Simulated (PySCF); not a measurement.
## Vertical excitation energies

C3H6O2Si.
SMILES: `C=C[SiH2]C(=O)O`

The calculation used TDDFT CAM-B3LYP/def2-SVPD, vertical, gas phase, core orbitals frozen in the response in PySCF. One conformer (not necessarily the lowest) at the PBE0-D3(BJ)/def2-SVP geometry, without solvent, vibrations or thermal averaging. Torsions of this conformer, `[CH2:1]=[CH:2][SiH2:3][C:4](=[O:5])[OH:6]`: C1–C2–Si3–C4 128°, C2–Si3–C4–O5 17°, H–O6–C4–Si3 -178°.

**Question.** List the vertical singlet excitations with oscillator strengths and describe the spectrum.

**Answer.** 

```csv
state,E (eV),λ (nm),f,|μ| (D),"main configurations (H = HOMO, L = LUMO)"
S1,5.12,242.0,0.0031,0.40,"H→L (43%), H→L+1 (28%), H-1→L (13%)"
S2,6.82,181.7,0.026,1.01,"H-2→L (49%), H-2→L+1 (26%), H→L (9%)"
S3,7.01,176.7,0.278,3.23,"H→L (42%), H→L+1 (21%), H-1→L (17%)"
S4,7.17,172.9,0.0050,0.43,"H-1→L (47%), H→L+1 (37%)"
S5,7.34,168.9,0.096,1.86,"H→L+2 (63%), H-1→L+2 (11%)"
S6,7.43,166.9,0.118,2.04,"H-1→L+1 (57%), H-1→L (15%), H→L+3 (9%)"
```

The lowest singlet lies at 5.12 eV (242 nm, ultraviolet) and is very weak; its leading configuration is HOMO→LUMO (43%). The most intense listed level is S3 at 7.01 eV (177 nm, f = 0.278), 1.89 eV above S1. Löwdin shares by element: HOMO oxygen 37% or more, carbon 24% or more, silicon 11% (atoms not listed hold the other 27%); LUMO carbon 51%, silicon 14% (atoms not listed hold the other 34%). The listed states span 2.31 eV, and the widest gap between neighbours is 1.70 eV (S1 to S2). The oscillator strengths of these states sum to 0.526; summed over the whole spectrum of an exact calculation they would give the number of electrons, 54 (Thomas–Reiche–Kuhn). Of the 6 states listed, 4 reach f = 0.01 and none stays under 0.0005. Only the lowest 6 singlets were computed, as vertical energies without vibronic structure.

Time and hardware: the TDDFT CAM-B3LYP/def2-SVPD run behind this (12 atoms in its input) took 22 s of wall time on one thread (processor not recorded).
